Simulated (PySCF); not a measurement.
C₃H₆OSi, SMILES O=C1CC[SiH2]1. Heavy atoms are numbered as in [O:1]=[C:2]1[CH2:3][CH2:4][SiH2:5]1. Hydrogens are named by the atom that carries them.

Geometry: ωB97X-D3(BJ)/def2-SVP. This is a generated structure with no PubChem entry under its InChIKey; it may be hypothetical.

Method: CAM-B3LYP/def2-TZVP in PySCF.

Atomic charges (e), one atom of each kind:

```tsv
atom	Mulliken	IAO	Löwdin	meta-Löwdin
O1	[?]	-0.38	0.14	-0.37
C2	0.05	0.17	-0.39	0.20
C3 (CH2)	-0.14	-0.32	-0.24	-0.25
C4 (CH2)	-0.39	-0.56	-0.37	-0.45
Si5 (SiH2)	[?]	0.70	0.36	0.55
H on C3	[?]	0.16	0.14	0.13
H on C4	[?]	0.15	0.13	0.12
H on Si5	-0.03	-0.12	-0.03	-0.09
```

Q: What belongs in the gaps? (The exact figures need the calculation; the answer reports its results.)

A: 
- O1, Mulliken: -0.24
- Si5 (SiH2), Mulliken: 0.26
- H on C3, Mulliken: 0.13
- H on C4, Mulliken: 0.13

Computed Mayer and Wiberg (Löwdin basis) orders of the bonds:
```csv
bond,Mayer,Wiberg
O1–C2,2.11,2.79
C2–C3,0.82,1.17
C3–C4,0.93,1.20
C2–Si5,0.93,0.99
C4–Si5,0.98,1.10
```
